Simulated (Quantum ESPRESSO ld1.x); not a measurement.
Bk9+, configuration [Hg] 5f6 6p2. Method: Dirac Kohn-Sham, PBEsol, spin-unpolarised, spherical densities, point nucleus; open shells are shared between the two j in proportion to 2j + 1; computed with ld1.x of Quantum ESPRESSO 7.5.

Normalised radial functions P(r) = r R(r) (large component), r in bohr:

r,5d5/2,5f5/2,5f7/2
0.001891,0.0001,0.0000,0.0000
0.002522,0.0003,0.0000,0.0000
0.003364,0.0006,0.0000,0.0000
0.004486,0.0014,0.0000,0.0000
0.005984,0.0031,0.0000,0.0000
0.007981,0.0067,0.0001,0.0001
0.01064,0.0143,0.0003,0.0002
0.0142,0.0297,0.0008,0.0006
0.01894,0.0592,0.0022,0.0018
0.02526,0.1124,0.0058,0.0049
0.03368,0.1995,0.0145,0.0127
0.04493,0.3230,0.0345,0.0310
0.0604,0.4624,0.0785,0.0722
0.08056,0.5350,0.1597,0.1497
0.1075,0.4256,0.2896,0.2758
0.1433,0.0530,0.4514,0.4366
0.1911,-0.4669,0.5730,0.5635
0.2549,-0.7536,0.5306,0.5343
0.34,-0.4269,0.2242,0.2452
0.4535,0.4248,-0.3039,-0.2712
0.6049,1.1770,-0.8323,-0.8024
0.8068,1.2779,-1.0923,-1.0791
1.076,0.8321,-0.9894,-0.9955
1.435,0.3377,-0.6526,-0.6686
1.914,0.0793,-0.2987,-0.3122
2.553,0.0093,-0.0854,-0.0913
3.405,0.0004,-0.0129,-0.0142
4.542,0.0000,-0.0008,-0.0009

5d5/2: eigenvalue -247.70 eV, 2 radial nodes at r = 0.148, 0.397 bohr, <r> = 0.789 bohr, 90 % of the charge inside 1.14 bohr. 5f5/2: eigenvalue -130.18 eV, 1 radial node at r = 0.388 bohr, <r> = 1.00 bohr, 90 % of the charge inside 1.51 bohr. 5f7/2: eigenvalue -128.17 eV, 1 radial node at r = 0.394 bohr, <r> = 1.02 bohr, 90 % of the charge inside 1.54 bohr.

The calculation behind this took 2.3 s of wall time on one thread (processor not recorded).
